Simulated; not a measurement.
All-electron atom: Cm73+ in [Ar] 3d4 4f1 (not the ground configuration). Calculated with a radial shooting solver on a logarithmic mesh with Libxc functionals: Dirac Kohn-Sham, PBEsol, spin-unpolarised, spherical densities, finite nucleus; open shells fill j = l - 1/2 first; Fermi nuclear charge, rms radius 5.8153 fm.

Radial electron density D(r) = 4 pi r^2 rho(r):

```
   r/bohr * D(r) (the largest magnitude, 176, reaches the edge; | marks zero)
0.0005878 |   *
0.0006575 |    *
0.0007413 |     *
0.0008291 |      *
0.0009349 |       *
 0.001046 |        *
 0.001179 |          *
 0.001319 |            *
 0.001487 |             *
 0.001676 |                *
 0.001875 |                  *
 0.002114 |                    *
 0.002365 |                       *
 0.002666 |                          *
 0.002982 |                            *
 0.003362 |                               *
 0.003761 |                                  *
  0.00424 |                                     *
 0.004781 |                                        *
 0.005348 |                                          *
 0.006029 |                                            *
 0.006744 |                                             *
 0.007604 |                                              *
 0.008505 |                                              *
 0.009589 |                                              *
  0.01073 |                                             *
  0.01209 |                                           *
  0.01363 |                                         *
  0.01525 |                                        *
   0.0172 |                                        *
  0.01923 |                                        *
  0.02169 |                                          *
  0.02426 |                                            *
  0.02735 |                                                *
  0.03059 |                                                   *
  0.03449 |                                                     *
  0.03889 |                                                      *
  0.04349 |                                                    *
  0.04904 |                                                *
  0.05485 |                                           *
  0.06185 |                                     *
  0.06917 |                                 *
  0.07799 |                              *
  0.08724 |                               *
  0.09836 |                                *
   0.1109 |                                  *
    0.124 |                                 *
   0.1399 |                              *
   0.1564 |                        *
   0.1764 |                 *
   0.1973 |           *
   0.2224 |      *
   0.2488 |   *
   0.2805 | *
   0.3163 |*
   0.3538 *
   0.3989 *
   0.4461 *
    0.503 *
   0.5626 *
   0.6344 *
   0.7096 *
```

D(r) has 3 maxima, at r = 0.00811, 0.0380, 0.115 bohr, and minima at 0.0173, 0.0818 bohr, inside which lie 2.12, 11.12 electrons.

The calculation behind this took 0.1 s of wall time on one thread (processor not recorded).
